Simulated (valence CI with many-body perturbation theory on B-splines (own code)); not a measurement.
**Pa⁴¹⁺: E2, M1 decay**

Calculated by relativistic CI+MBPT: four valence electrons over a frozen Dirac-Fock core [Kr] 4d10, radial functions for each j: 8 s, 8 p, 9 d, 9 f, 6 g, 3 h, 2 i, with the one-electron correlation potential Σ1, the two-electron term Σ2, the three-electron term Σ3, Breit, model QED; selected CI, second order for the rest, scaled by the run's own slope (own B-spline code, finite nucleus).

No measured spectrum was set against this ion. As an estimate, large intervals hold to a few tenths of a per cent, small ones and those within an open d or f shell to about a per cent. Core correlation moves these levels by up to 8300 cm⁻¹, and in measured spectra 5 to 20 % of such shifts remained as error; rates that hang on mixing are uncertain with them. Only levels of the ground parity were solved; by the run's estimate the other parity begins above the list, which can be wrong where configurations are misplaced.

Lines 1 to 50 of 120 in falling wavelength, among levels below 360170 cm⁻¹, chosen from the decays that carry over 1 % of a level's rate. Wavelengths and rates use the calculated energies. Electric multipoles are in the length gauge, E1 and E2 with the static RPA response of the core. Weak lines are less certain than strong ones. Lines between different terms over intervals too small for the method are left out, as are lines whose strength nearly cancels. Where a level lies close to another of its J and parity, the split of strength between their lines is uncertain.

Levels are named by their leading jj configuration (3d3/2^4 stands for four electrons in 3d with j = 3/2), which in mixed levels can hold well under half, so a name can repeat and another be missing. Letters in brackets count levels of one name in rising energy.

| λ vac (Å) | Upper | Lower | Type | A (s⁻¹) | Branch % |
| --- | --- | --- | --- | --- | --- |
| 14650 | (4f5/2^3 4f7/2) J=8 | (4f5/2^3 4f7/2) J=7 | M1 | 3.40e+00 | 100.0 |
| 9260 | (4f5/2^3 4f7/2) J=7 | (4f5/2^3 4f7/2) J=6 [a] | M1 | 2.57e+01 | 100.0 |
| 6662 | (4f5/2^2 4f7/2^2) J=0 [a] | (4f5/2^2 4f7/2^2) J=1 | M1 | 1.20e+02 | 1.4 |
| 6029 | (4f5/2^4) J=0 | (4f5/2^3 4f7/2) J=1 [a] | M1 | 1.30e-01 | 2.7 |
| 5169 | (4f5/2^3 4f7/2) J=3 [a] | (4f5/2^3 4f7/2) J=4 [a] | M1 | 1.48e+02 | 1.9 |
| 4346 | (4f5/2^2 4f7/2^2) J=3 [b] | (4f5/2^3 4f7/2) J=4 [c] | M1 | 1.41e+02 | 1.3 |
| 3662 | (4f5/2^3 4f7/2) J=2 [b] | (4f5/2^3 4f7/2) J=1 [a] | M1 | 7.35e+01 | 1.9 |
| 3445 | (4f5/2^3 4f7/2) J=4 [a] | (4f5/2^3 4f7/2) J=5 [a] | M1 | 2.48e+02 | 1.3 |
| 3269 | (4f5/2^2 4f7/2^2) J=9 | (4f5/2^2 4f7/2^2) J=8 [a] | M1 | 2.23e+02 | 1.3 |
| 3117 | (4f5/2^2 4f7/2^2) J=5 [c] | (4f5/2^2 4f7/2^2) J=4 [a] | M1 | 6.73e+02 | 3.8 |
| 2900 | (4f5/2^3 4f7/2) J=6 [a] | (4f5/2^3 4f7/2) J=5 [a] | M1 | 1.31e+03 | 100.0 |
| 2402 | (4f5/2^2 4f7/2^2) J=5 [a] | (4f5/2^3 4f7/2) J=4 [b] | M1 | 1.06e+03 | 7.4 |
| 2368 | (4f5/2^2 4f7/2^2) J=5 [b] | (4f5/2^2 4f7/2^2) J=6 [a] | M1 | 2.55e+02 | 1.0 |
| 2334 | (4f5/2^2 4f7/2^2) J=8 [b] | (4f5/2^2 4f7/2^2) J=7 [a] | M1 | 7.18e+02 | 7.9 |
| 2223 | (4f5/2^2 4f7/2^2) J=2 [c] | (4f5/2^3 4f7/2) J=1 [b] | M1 | 1.26e+03 | 5.2 |
| 2222 | (4f5/2^4) J=2 | (4f5/2^4) J=4 | E2 | 3.41e-02 | 100.0 |
| 2189 | (4f5/2^3 4f7/2) J=5 [b] | (4f5/2^3 4f7/2) J=6 [a] | M1 | 2.47e+02 | 5.5 |
| 2145 | (4f5/2^3 4f7/2) J=4 [b] | (4f5/2^3 4f7/2) J=3 [b] | M1 | 1.81e+03 | 36.8 |
| 2119 | (4f5/2^2 4f7/2^2) J=5 [b] | (4f5/2^3 4f7/2) J=4 [b] | M1 | 2.64e+02 | 1.1 |
| 2033 | (4f5/2^2 4f7/2^2) J=0 [a] | (4f5/2^3 4f7/2) J=1 [b] | M1 | 5.29e+02 | 6.2 |
| 1970 | (4f5/2^3 4f7/2) J=4 [c] | (4f5/2^3 4f7/2) J=5 [b] | M1 | 5.61e+02 | 6.5 |
| 1955 | (4f5/2^3 4f7/2) J=5 [b] | (4f5/2^3 4f7/2) J=4 [a] | M1 | 1.29e+03 | 28.6 |
| 1833 | (4f5/2^3 4f7/2) J=4 [b] | (4f5/2^3 4f7/2) J=3 [a] | M1 | 6.18e+02 | 12.6 |
| 1647 | (4f5/2^3 4f7/2) J=1 [b] | (4f5/2^3 4f7/2) J=2 [b] | M1 | 3.55e+02 | 2.8 |
| 1581 | (4f5/2^3 4f7/2) J=6 [b] | (4f5/2^3 4f7/2) J=5 [b] | M1 | 5.31e+02 | 21.0 |
| 1468 | (4f5/2^2 4f7/2^2) J=4 [b] | (4f5/2^3 4f7/2) J=4 [b] | M1 | 1.26e+03 | 5.9 |
| 1429 | (4f5/2^2 4f7/2^2) J=5 [b] | (4f5/2^3 4f7/2) J=5 [b] | M1 | 5.03e+03 | 20.0 |
| 1412 | (4f5/2^3 4f7/2) J=1 [a] | (4f5/2^4) J=2 | M1 | 8.28e+03 | 100.0 |
| 1409 | (4f5/2^2 4f7/2^2) J=6 [b] | (4f5/2^2 4f7/2^2) J=6 [a] | M1 | 1.04e+03 | 7.7 |
| 1400 | (4f5/2^3 4f7/2) J=1 [b] | (4f5/2^4) J=0 | M1 | 1.06e+04 | 84.2 |
| 1362 | (4f5/2^2 4f7/2^2) J=6 [a] | (4f5/2^3 4f7/2) J=6 [a] | M1 | 3.62e+03 | 8.4 |
| 1353 | (4f5/2^3 4f7/2) J=4 [b] | (4f5/2^3 4f7/2) J=4 [a] | M1 | 8.60e+02 | 17.5 |
| 1340 | (4f5/2^3 4f7/2) J=4 [c] | (4f5/2^3 4f7/2) J=3 [b] | M1 | 5.09e+03 | 58.9 |
| 1264 | (4f5/2^2 4f7/2^2) J=7 [a] | (4f5/2^3 4f7/2) J=7 | M1 | 7.99e+03 | 34.3 |
| 1255 | (4f5/2^3 4f7/2) J=5 [a] | (4f5/2^4) J=4 | M1 | 2.08e+04 | 100.0 |
| 1247 | (4f5/2^3 4f7/2) J=5 [b] | (4f5/2^3 4f7/2) J=5 [a] | M1 | 9.17e+02 | 20.3 |
| 1224 | (4f5/2^2 4f7/2^2) J=2 [a] | (4f5/2^3 4f7/2) J=2 [b] | M1 | 4.02e+03 | 16.4 |
| 1206 | (4f5/2^2 4f7/2^2) J=8 [a] | (4f5/2^3 4f7/2) J=8 | M1 | 1.28e+04 | 67.6 |
| 1204 | (4f5/2^3 4f7/2) J=3 [a] | (4f5/2^4) J=2 | M1 | 1.96e+03 | 24.7 |
| 1170 | (4f5/2^2 4f7/2^2) J=3 [a] | (4f5/2^3 4f7/2) J=2 [b] | M1 | 3.88e+02 | 1.3 |
| 1163 | (4f5/2^2 4f7/2^2) J=4 [a] | (4f5/2^3 4f7/2) J=3 [b] | M1 | 2.56e+03 | 5.2 |
| 1163 | (4f5/2^3 4f7/2) J=2 [a] | (4f5/2^4) J=2 | M1 | 8.81e+03 | 99.4 |
| 1145 | (4f5/2^2 4f7/2^2) J=2 [b] | (4f5/2^3 4f7/2) J=2 [b] | M1 | 5.40e+03 | 18.5 |
| 1144 | (4f5/2^4) J=0 | (4f5/2^4) J=2 | E2 | 4.65e+00 | 97.3 |
| 1126 | (4f5/2^2 4f7/2^2) J=2 [a] | (4f5/2^3 4f7/2) J=3 [b] | M1 | 4.06e+03 | 16.5 |
| 1114 | (4f5/2^2 4f7/2^2) J=8 [a] | (4f5/2^3 4f7/2) J=7 | M1 | 6.13e+03 | 32.3 |
| 1112 | (4f5/2^2 4f7/2^2) J=7 [a] | (4f5/2^3 4f7/2) J=6 [a] | M1 | 1.52e+04 | 65.2 |
| 1106 | (4f5/2^2 4f7/2^2) J=3 [b] | (4f5/2^3 4f7/2) J=2 [b] | M1 | 2.77e+03 | 25.2 |
| 1100 | (4f5/2^2 4f7/2^2) J=4 [b] | (4f5/2^3 4f7/2) J=5 [b] | M1 | 2.53e+03 | 11.9 |
| 1099 | (4f5/2^3 4f7/2) J=3 [b] | (4f5/2^4) J=2 | M1 | 2.01e+04 | 90.6 |

Run time: the run behind this needed 3.5 min (wall time) on one thread of Intel Xeon at 2.3 GHz. The host was shared, so the time is rough.
